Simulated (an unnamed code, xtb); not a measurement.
**Two isomers of C2H4BrF**

Structure I: `C[C@H](F)Br`, a singlet. Structure II: `FCCBr`, a singlet. Both are isolated molecules in the gas phase, relaxed with PBE0-D3(BJ)/def2-SVP; each stands in its lowest conformer found.

I (Å):

```
atom    x (Å)    y (Å)    z (Å)
   C   0.1921  -2.2613   0.6250
   C   0.7754  -2.0184  -0.7364
  Br   1.8837  -0.4029  -0.7444
   F   1.5351  -3.0677  -1.1207
   H   0.9951  -2.3969   1.3628
   H  -0.4194  -3.1765   0.5919
   H  -0.4401  -1.4185   0.9333
   H   0.0142  -1.8321  -1.5081
```

II (Å):

```tsv
atom	x (Å)	y (Å)	z (Å)
C	0.2347	0.1422	0.8293
C	0.8626	-0.7163	-0.2438
Br	1.4921	1.4879	1.4215
F	-0.0522	-1.6570	-0.6404
H	-0.0435	-0.4573	1.7056
H	1.7620	-1.2239	0.1425
H	1.1520	-0.1017	-1.1122
H	-0.6534	0.6646	0.4512
```

Runs give these differences E(II) − E(I): GFN2-xTB +1.0 kcal/mol; HF/STO-3G +4.2 kcal/mol (at GFN2-xTB geometries); r2SCAN-D4/def2-SVP +4.9 kcal/mol (at GFN2-xTB geometries).

Problem. Estimate E(II) − E(I) at the level CCSD(T)/def2-TZVP.

Solution. Calculated at CCSD(T)/def2-TZVP: E(II) − E(I) = +2.7 kcal/mol, so structure I lies lower.

Level by level:

| level | geometry | E(II) − E(I) (kcal/mol) | departure from the last row (kcal/mol) | job, with rough time for the two |
| --- | --- | --- | --- | --- |
| GFN2-xTB | GFN2-xTB | +1.0 | −1.7 | optimisation |
| HF/STO-3G | GFN2-xTB | +4.2 | +1.5 | single point, 1.4 s |
| r2SCAN-D4/def2-SVP | GFN2-xTB | +4.9 | +2.1 | single point, 6.3 s |
| PBE0-D3(BJ)/def2-SVP | PBE0-D3(BJ)/def2-SVP | +3.7 | +0.9 | optimisation, 63 s |
| HF/def2-TZVP | PBE0-D3(BJ)/def2-SVP | +1.0 | −1.8 | part of the CCSD(T) run |
| MP2/def2-TZVP | PBE0-D3(BJ)/def2-SVP | +3.0 | +0.2 | part of the CCSD(T) run |
| CCSD(T)/def2-TZVP | PBE0-D3(BJ)/def2-SVP | +2.7 |  | single point, 3.4 min |

As drawn, both hold the same kinds of bond in the same numbers. Structure I has 1 methyl group, II 0.

The levels shown agree on the order. The largest departure from CCSD(T)/def2-TZVP is that of r2SCAN-D4/def2-SVP, 2.1 kcal/mol.

With harmonic frequencies from PBE0-D3(BJ)/def2-SVP (ideal gas, rigid rotor, one conformer each, 600 K, 1 atm): the zero-point term adds +0.5 kcal/mol; ΔH is +3.1 and ΔG +2.9 kcal/mol.

The correlated steps freeze 12 core orbitals; the filled d shell of Br is correlated, in a basis made for valence electrons. Mirror images aren't counted in ΔG. Codes used: unnamed code, xtb 6.7.1; the last row on 2 threads of Intel(R) Xeon(R) Processor @ 2.50GHz (Skylake/Cascade Lake) on a shared host.

Wall-clock times with 8 atoms in the input: unnamed code (10 runs), 0.62 s to 3.1 min each. They ran on 2 threads of Intel Xeon at 2.5 GHz (Skylake/Cascade Lake). The times give a sense of scale. The machines were shared, so the times are rough. The unnamed code was a development build.
